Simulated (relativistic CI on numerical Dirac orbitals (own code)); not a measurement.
## Th XI: computed level list

These numbers are calculated, not measured: Dirac-Coulomb-Breit CI, separate exchange-only KLI orbitals for each configuration, model QED (radiative potential, 1s self-energy scaled to tabulated hydrogen-like ionisation energies), unscaled Slater integrals (own radial code, finite nucleus).

Configuration list (outside the closed core [Xe] 4f14): 5d10.6s2, 5d10.6s.6p, 5d10.6s.6d, 5d10.6s.5f, 5d10.6s.6f, 5d9.6s2.5f, 5d10.6p.6d, 5d10.6s.6g, 5d10.6s.7s, 5d10.5f.6d, 5d10.6p2, 5d9.5f.6p2, 5d10.5f2, 5d9.5f3, 5d10.5f.6p, 5d9.5f2.6p. Double excitations out of closed p, d and f shells are left out; levels of such configurations are missing from the list, as are those of other unlisted configurations, and high levels can miss mixing partners.

| No. | Configuration | Term | J | E (cm⁻¹) | % | Next component (%) | jj configuration (%) |
| --- | --- | --- | --- | --- | --- | --- | --- |
| 1 | 5d10.6s2 | 1S | 0 | 0 | 99 | 1 5d10.6p2 1S | closed (99) |
| 2 | 5d10.6s.6p | 3P° | 0 | 127986 | 99 |  | 6s 6p1/2 (99) |
| 3 | 5d10.6s.6p | 3P° | 1 | 138744 | 81 | 18 1P° | 6s 6p1/2 (96) |
| 4 | 5d10.6s.6p | 3P° | 2 | 220769 | 99 | 1 5d9.5f.6p2 3P° | 6s 6p3/2 (99) |
| 5 | 5d10.6s.6p | 1P° | 1 | 246975 | 79 | 19 3P° | 6s 6p3/2 (95) |
| 6 | 5d10.6s.5f | 3F° | 2 | 291746 | 99 | 1 5d9.5f2.6p 3F° | 6s 5f5/2 (99) |
| 7 | 5d10.6s.5f | 3F° | 3 | 293586 | 96 | 3 1F° | 6s 5f5/2 (74) |
| 8 | 5d10.6s.5f | 3F° | 4 | 297196 | 99 | 1 5d9.5f2.6p 3F° | 6s 5f7/2 (99) |
| 9 | 5d10.6s.5f | 1F° | 3 | 308239 | 96 | 3 3F° | 6s 5f7/2 (74) |
| 10 | 5d10.6p2 | 3P | 0 | 325937 | 76 | 24 1S | 6p1/2^2 (98) |
| 11 | 5d10.6p2 | 3P | 1 | 402845 | 100 |  | 6p1/2 6p3/2 (100) |
| 12 | 5d10.6p2 | 1D | 2 | 402886 | 60 | 30 3P | 6p1/2 6p3/2 (91) |
| 13 | 5d10.5f.6p | 3G | 3 | 457483 | 70 | 23 1F | 5f5/2 6p1/2 (100) |
| 14 | 5d10.5f.6p | 3F | 2 | 459981 | 32 | 20 1D | 5f5/2 6p1/2 (67) |
| 15 | 5d10.5f.6p | 3D | 3 | 466169 | 43 | 31 3F | 5f7/2 6p1/2 (90) |
| 16 | 5d10.6s.6d | 3D | 1 | 469750 | 99 | 1 5d10.5f.6p 3D | 6s 6d3/2 (99) |
| 17 | 5d10.5f.6p | 3G | 4 | 470171 | 46 | 30 3F | 5f7/2 6p1/2 (98) |
| 18 | 5d10.6s.6d | 3D | 2 | 476345 | 50 | 19 5d10.5f.6p 3F | 6s 6d3/2 (49) |
| 19 | 5d10.6p2 | 3P | 2 | 481933 | 37 | 32 5d10.6s.6d 3D | 6s 6d5/2 (54) |
| 20 | 5d10.6s.6d | 3D | 3 | 486461 | 90 | 5 5d10.5f.6p 3F | 6s 6d5/2 (90) |
| 21 | 5d10.6s.6d | 1D | 2 | 517074 | 37 | 26 5d10.6p2 1D | 6p3/2^2 (39) |
| 22 | 5d10.6p2 | 1S | 0 | 521064 | 72 | 24 3P | 6p3/2^2 (95) |
| 23 | 5d10.5f.6p | 1F | 3 | 544874 | 37 | 35 3F | 5f5/2 6p3/2 (94) |
| 24 | 5d10.5f.6p | 3F | 4 | 549721 | 55 | 44 3G | 5f7/2 6p3/2 (53) |
| 25 | 5d10.5f.6p | 3G | 5 | 554988 | 100 |  | 5f7/2 6p3/2 (100) |
| 26 | 5d10.5f.6p | 3D | 2 | 555401 | 63 | 31 3F | 5f5/2 6p3/2 (90) |
| 27 | 5d10.5f.6p | 3D | 3 | 556555 | 54 | 23 1F | 5f7/2 6p3/2 (93) |
| 28 | 5d10.5f.6p | 3D | 1 | 560129 | 99 | 1 5d10.6s.6d 3D | 5f5/2 6p3/2 (99) |
| 29 | 5d10.5f.6p | 1G | 4 | 562496 | 71 | 14 3F | 5f5/2 6p3/2 (51) |
| 30 | 5d10.5f.6p | 1D | 2 | 578314 | 60 | 17 3D | 5f7/2 6p3/2 (78) |

Energies count from the lowest computed level; ° marks odd parity. Filled j subshells are mostly left out of the jj labels.

The mean weight of the leading LS term, summed over parents, in these 30 levels is 73 %, and that of the leading jj configuration (from the same eigenvectors) 85 %, so jj coupling describes them better and the LS labels are nominal.

At this charge transitions that keep the count of f electrons are usually good to a few per cent. Levels and lines within the n = 5 or 6 shells can be off by up to 10 % or somewhat more, and those that change n by about 2 %, since core polarisation is missing. Levels that differ in their count of f electrons can be misplaced by several ten thousand cm⁻¹, since the correlation energy of f electrons is missing or only estimated; rates across such gaps can be off by orders of magnitude.

LS names give the leading component of a level, which can be under half, so a name can repeat, a term be missing and a line seem to break the LS rules.

Timing: the calculation behind this took 1.8 s of wall time on one thread of Intel Xeon 6975P-C (Granite Rapids). The host was shared with other jobs.
